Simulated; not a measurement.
Consider the ligand exchange at the Si–C bond: `C[SiH2]C(N)F` + `CCS` → `CCS[SiH2]C` + `NCF`.

Isolated molecules relaxed with PBE0-D4/def2-TZVP; ΔE leaves out vibrations. CCSD(T)/CBS is the MP2 limit (def2-TZVPP, def2-QZVPP) plus CCSD(T) − MP2 in def2-TZVPP, frozen cores. DFT in def2-TZVPP. B3LYP here is the variant with VWN-RPA as its local correlation; programs differ in this. Each species was taken in one conformer, which may not be the lowest.

`C[SiH2]C(N)F`:

Cartesian coordinates in Å:
```
C -1.103 -0.087 -1.407
Si -0.449 1.009 -0.042
C 0.611 -0.024 1.161
N 1.600 -0.769 0.497
F -0.287 -0.849 1.905
H -1.770 0.476 -2.064
H -0.293 -0.484 -2.023
H -1.668 -0.924 -0.990
H 0.400 2.099 -0.594
H -1.563 1.615 0.732
H 1.090 0.614 1.910
H 1.228 -1.391 -0.206
H 2.204 -1.285 1.123
```

`CCS`:

Cartesian coordinates in Å:
```
C 0.477 0.439 -0.713
C 0.208 -0.376 0.535
S -1.465 -1.068 0.622
H 0.296 -0.153 -1.612
H 1.514 0.786 -0.729
H -0.171 1.317 -0.754
H 0.859 -1.253 0.574
H 0.402 0.203 1.440
H -2.121 0.104 0.636
```

`CCS[SiH2]C`:

```xyz
15

C     2.279   -0.494    0.748
C     1.791    0.097   -0.558
S     0.353    1.207   -0.380
Si   -1.215   -0.208   -0.097
C    -2.829    0.723   -0.167
H     1.519   -1.131    1.206
H     3.172   -1.103    0.578
H     2.530    0.292    1.462
H     2.563    0.722   -1.013
H     1.541   -0.681   -1.281
H    -1.124   -1.239   -1.170
H    -1.090   -0.922    1.206
H    -2.871    1.482    0.618
H    -2.950    1.218   -1.132
H    -3.668    0.038   -0.021
```

`NCF`:

Cartesian coordinates in Å:
```
N -0.637 0.534 0.328
C 0.526 -0.144 -0.064
F 0.281 -1.271 -0.868
H -1.154 0.910 -0.454
H -1.248 -0.034 0.899
H 1.166 0.515 -0.654
H 1.065 -0.509 0.813
```

```
             level  ΔE (kcal/mol)  difference from CCSD(T)/CBS
         r2SCAN-D4          -19.9                          0.1
           PBE0-D4          -20.5                         -0.5
          B3LYP-D4          -19.4                          0.6
           ωB97X-V          -19.1                          0.9
               PBE          -19.1                          0.9
            r2SCAN          -19.8                          0.2
    MP2/def2-TZVPP          -21.2                         -1.2
   CCSD/def2-TZVPP          -19.5                          0.5
SCS-MP2/def2-QZVPP          -20.7                         -0.7
      HF/CBS(def2)          -20.6                         -0.6
       CCSD(T)/CBS          -20.0                            0
```

Largest T1 diagnostic among the species: 0.011.

From PBE to PBE0 (25 % exact exchange), in def2-TZVPP and without D4, ΔE moves by −1.0 kcal/mol.

CCSD(T)/CBS has its own doubt, a few kJ/mol and more with outer-core shells, so smaller differences from it don't rank the levels.

Wall times of runs on species here (7 to 15 atoms): PBE0-D4/def2-TZVPP single point (4 runs), 1.1 to 3 s each on 2 to 4 threads, plus one NVIDIA H100 GPU for one of the runs; B3LYP-D4/def2-TZVPP single point (4 runs), 1.4 to 4.7 s each on 2 to 4 threads, plus one NVIDIA H100 GPU for one of the runs; wB97X-V/def2-TZVPP single point (4 runs), 3.1 to 7.5 s each on 2 to 4 threads, plus one NVIDIA H100 GPU for one of the runs; MP2/def2-QZVPP single point (4 runs), 4.4 to 24 s each on 2 to 4 threads, plus one NVIDIA H100 GPU for one of the runs; PBE0-D4/def2-TZVP relaxation (4 runs), 8 to 33 s each on 2 to 4 threads, plus one NVIDIA H100 GPU for one of the runs; PBE0-D4/def2-TZVP vibrational analysis (2 runs), 32 to 50 s each on 2 to 4 threads. They ran on various AMD EPYC, Arm Neoverse and Intel Xeon processors. The hosts and some GPUs were shared, and the program was a development build.
